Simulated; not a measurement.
`CO[SiH](Cl)Cl` + NH₃ → `CO[SiH](N)Cl` + HCl at 400 K and 1 bar (ligand exchange at the Si–Cl bond).

Program: an electronic-structure code. Geometries: PBE0-D4/def2-TZVP. ΔE: electronic, gas phase. CBS: MP2 limit from def2 TZ/QZ plus the TZ coupled-cluster correction, frozen cores. This one scheme is used for every species. Each species was taken in one conformer, which may not be the lowest.

```
        species  CCSD(T)/CBS energy (Eh)  H − E (kJ/mol)  S (J/(mol·K))
`CO[SiH](Cl)Cl`              -1324.41131           177.6          392.5
            NH₃                -56.50880           104.2          203.1
 `CO[SiH](N)Cl`               -920.52349           244.4          406.2
            HCl               -460.38127            29.6          195.4
```

H − E and S are ideal-gas, rigid-rotor, harmonic terms from PBE0-D4/def2-TZVP, for one conformer and one mirror image of each species. 1 Eh = 2625.50 kJ/mol, R = 8.31446 J/(mol·K).

By hand: ΔE, ΔH, ΔS and ΔG.

ΔE = (-920.52349) + (-460.38127) − (-1324.41131) − (-56.50880) = 0.01535 Eh = 40.3 kJ/mol. Δ(H − E) = 244.4 + 29.6 − 177.6 − 104.2 = -7.8, so ΔH = 32.5 kJ/mol. ΔS = 406.2 + 195.4 − 392.5 − 203.1 = 6.0 J/(mol·K). ΔG = 32.5 − 400 × (6.0)/1000 = 30.1 kJ/mol.

By hand: the equilibrium constant, and the temperature at which ΔG would vanish if ΔH and ΔS stayed fixed.

log₁₀ K = −ΔG/(RT ln 10) = -3.9. ΔG = 0 at ΔH/ΔS = 5417 K, far beyond where these terms or the molecules hold.

The number of gas molecules stays the same, so ΔS is small and ΔH decides. A doubt of 5 kJ/mol in ΔE shifts log₁₀ K by 0.7 here. Other conformers and mirror images would add mixing entropy, several J/(mol·K) or more a flexible species. Modes under 60 cm⁻¹, often nearly free rotors, make the harmonic entropy too high. These are equilibria of isolated gas molecules and say nothing of rates. Largest T1 diagnostic: 0.010 (customary marks: 0.02 for closed shells, 0.045 for open ones).

Wall-clock times of runs on species here (2 to 11 atoms): PBE0-D4/def2-TZVP relaxation (4 runs), 0.65 to 87 s each; PBE0-D4/def2-TZVP vibrational analysis (4 runs), 1.5 s to 2.7 min each. They ran on 2 to 4 threads of AMD EPYC 7R13 or Arm Neoverse V1 (where recorded). Some hosts were shared with other jobs. The program was a development build.
